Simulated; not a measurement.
Ionisation ladder of cerium, from Ce32+ to Ce41+. Each ion is in the ground configuration listed by NIST, and IE = E(next ion) - E(this ion). Calculated with a radial shooting solver on a logarithmic mesh with Libxc functionals: Dirac Kohn-Sham, LDA (Slater exchange, Perdew-Wang correlation), spin-unpolarised, spherical densities, finite nucleus; open shells are shared between the two j in proportion to 2j + 1; Fermi nuclear charge, rms radius 4.8771 fm.

species  configuration  IE, Delta-SCF (eV)  -e(HOMO) (eV)   HOMO  <r> HOMO (bohr)  IE, NIST (eV)    kind  error (eV)
Ce32+         [Ar] 3d8              2100.9         2045.6  3d5/2            0.241           2087  theory       +13.9
Ce33+         [Ar] 3d7              2195.3         2139.1  3d5/2            0.239           2185  theory       +10.3
Ce34+         [Ar] 3d6              2291.3         2234.1  3d5/2            0.236           2280  theory       +11.3
Ce35+         [Ar] 3d5              2388.7         2330.5  3d5/2            0.234           2378  theory       +10.7
Ce36+         [Ar] 3d4              2487.6         2428.4  3d5/2            0.231           2500  theory       -12.4
Ce37+         [Ar] 3d3              2587.9         2527.8  3d5/2            0.229           2600  theory       -12.1
Ce38+         [Ar] 3d2              2689.6         2628.6  3d5/2            0.226           2706  theory       -16.4
Ce39+         [Ar] 3d1              2792.7         2730.7  3d5/2            0.224           2806  theory       -13.3
Ce40+             [Ar]              3128.7         3045.5  3p3/2            0.252           3087  theory       +41.7
Ce41+     [Ne] 3s2 3p5              3221.7         3137.6  3p3/2            0.251           3176  theory       +45.7

Reference values: NIST Atomic Spectra Database (exp. = measured, semi-emp. = semi-empirical, theory = theoretical value adopted there). The ionisation energy per charge of the ion left behind rises most, in proportion, at Ce40+ ([Ar]), from 69.817 to 76.310 eV. Spin polarisation and multiplet splitting are left out, so open shells lie too high by an amount that depends on their filling. Sharing an open shell by 2j + 1 raises it above the true ground level by a part of the spin-orbit splitting, which enters the differences from NIST.

Beside tabulated values, note that spin-unpolarised runs miss the spin-polarisation part of the exchange energy of open shells.

Time and hardware: 11 timed runs behind this took 0.05 to 2.7 s of wall time each (median 0.06 s), on one thread (processor not recorded).
